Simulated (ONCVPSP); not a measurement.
# Scattering properties, ONCV potential for Ac

actinium (Ac), optimised norm-conserving Vanderbilt (ONCV), made with ONCVPSP 4.0.1 (LDA (Perdew-Wang 92), scalar-relativistic). Core [Xe] 4f14 5d10, reference 6s2 6p6 6d1 (charge +2). Waves: 6s: rc 1.90 bohr, ncon 4, nbas 7, qcut 3.6 1/bohr, 2 projectors, debl 3.2 Ha; 6p: rc 3.10 bohr, ncon 4, nbas 8, qcut 4.6 1/bohr, 3 projectors, debl 2.4 Ha; 6d: rc 4.00 bohr, ncon 4, nbas 8, qcut 3.4 1/bohr, 1 projector; f scattering state at 0.35 Ha: rc 4.20 bohr, ncon 3, nbas 6, qcut 2.7 1/bohr, 2 projectors, debl 2.3 Ha. Local part: polynomial inside 1.30 bohr (lpopt 1, dvloc0 0 Ha). Core correction: Teter function, fcfact 5.5, rcfact 1.45.

In the p channel the program set the typed energies aside and used -1.201, 0.050, 2.450 Ha. In the f channel the program set the typed energies aside and used -0.455, 0.050 Ha.

The phase is arctan(r·R′/R) of the radial function R(r), unwrapped; energies in Ha, scanned from -3 to 5 Ha. A pole is an energy at which the radial function vanishes at the test radius. The pseudo phase is shifted by a multiple of π to meet the all-electron one at the reference energy, and phase errors are pseudo minus all-electron; the curves can meet again beyond the range given. Levels narrower than the energy grid can be missing from the lists of poles.

Task: For each channel, where are the poles, and over which energies does the pseudopotential scatter like the atom?

Result:

```tsv
channel	radius (bohr)	reference energy (Ha)	poles, all-electron	poles, pseudo	unbroken range about the reference energy with phases within 0.05 rad	phase error 1 Ha above the reference energy (rad)
s	1.93	-1.96	-0.74	-0.80, -0.68	below -0.8	-0.002
p	3.15	-1.20	-1.07, 1.57	-1.07, 1.57, 3.33	below 3.1	-0.000
d	4.06	-0.50	-0.36, 1.15, 3.50	-0.36, 0.45, 1.44, 3.86	below 0.0	-0.405
f	4.25	-0.45	-0.43, 0.51, 2.08, 4.32	-0.44, 0.17, 0.77, 4.63	-0.5 to -0.3	-3.057
```

Note: ghosts flagged at negative energy: s at -20.2 eV; GHOST(+) flagged for f at 4.5 eV, d at 12.4 eV, p at 90.3 eV. A true bound ghost makes a file unfit for plane-wave use.

Phases in the d channel:

```csv
E (Ha),all-electron,pseudo
-2.98,1.447,1.447
-2.54,1.433,1.433
-2.10,1.412,1.412
-1.66,1.379,1.379
-1.22,1.312,1.311
-0.78,1.002,1.001
-0.34,-1.592,-1.594
0.10,-2.326,-2.714
0.54,-4.470,-4.961
0.98,-4.673,-7.723
1.42,-4.774,-7.851
1.86,-4.972,-7.944
2.30,-7.380,-8.248
2.74,-7.744,-10.704
3.18,-7.820,-10.909
3.62,-7.866,-10.971
4.06,-7.917,-11.015
4.50,-8.030,-11.068
4.94,-9.985,-11.217
```

The ONCVPSP run behind this took 8.5 s of wall time on one thread (processor not recorded).
